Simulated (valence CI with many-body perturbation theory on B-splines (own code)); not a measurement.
Energy levels of Mc84+

Calculated by valence CI with perturbative core correlation (CI+MBPT): three valence electrons over a frozen Dirac-Fock core [Ar] 3d10, a basis of 11 s, 11 p, 10 d, 8 f, 5 g, 2 h functions for each j, with the one-electron correlation potential Σ1, the two-electron term Σ2, the three-electron term Σ3, Breit, model QED; selected CI, second order for the rest, scaled by the run's own slope (own B-spline code, finite nucleus).

No measured spectrum was set against this ion. As an estimate, large intervals hold to a few tenths of a per cent, small ones and those within an open d or f shell to about a per cent. The list stops below the first excitations out of the core. The start configuration was taken from a lighter ion of the sequence.

Levels 91 to 96 of 96, with energies above the lowest level, (4s^2 4p1/2) J=1/2. "Leading %" is the weight of the configuration and term that name the level; weights of strongly mixed levels are sums over their largest components and can fall short. In the jj column 3d3/2^4 stands for four electrons in 3d with j = 3/2. Lifetimes count E1, E2, E3, M1 and M2 decay at the calculated energies, and are blank where another channel may lead or the interval is too uncertain; long ones can be off by a factor of two.

```json
{"No.": "91", "Configuration": "4s 4p 4f", "Term": "2G", "J": "7/2", "E (eV)": "3336.9", "Leading %": "38", "Lifetime": "21.4 fs", "g": "0.946", "Leading jj": "4s 4p3/2 4f5/2 (62 %)"}
{"No.": "92", "Configuration": "4s 4p 4f", "Term": "4G", "J": "11/2", "E (eV)": "3350.3", "Leading %": "100", "Lifetime": "1.13 ps", "g": "1.258", "Leading jj": "4s 4p3/2 4f7/2 (100 %)"}
{"No.": "93", "Configuration": "4s 4p 4f", "Term": "4F", "J": "9/2", "E (eV)": "3356.6", "Leading %": "52", "Lifetime": "407 fs", "g": "1.224", "Leading jj": "4s 4p3/2 4f7/2 (90 %)"}
{"No.": "94", "Configuration": "4s 4p 4f", "Term": "2F", "J": "7/2", "E (eV)": "3356.6", "Leading %": "35", "Lifetime": "242 fs", "g": "1.212", "Leading jj": "4s 4p3/2 4f7/2 (95 %)"}
{"No.": "95", "Configuration": "4s 4p 4f", "Term": "2F", "J": "5/2", "E (eV)": "3364.9", "Leading %": "41", "Lifetime": "287 fs", "g": "1.073", "Leading jj": "4s 4p3/2 4f7/2 (95 %)"}
{"No.": "96", "Configuration": "4s 4p 4f", "Term": "2D", "J": "3/2", "E (eV)": "3375.8", "Leading %": "79", "Lifetime": "464 fs", "g": "0.842", "Leading jj": "4s 4p3/2 4f7/2 (96 %)"}
```

Cost: the calculation behind this took 81 s of wall time on one thread of Arm Neoverse V1. The host was shared with other jobs, which can slow a run.
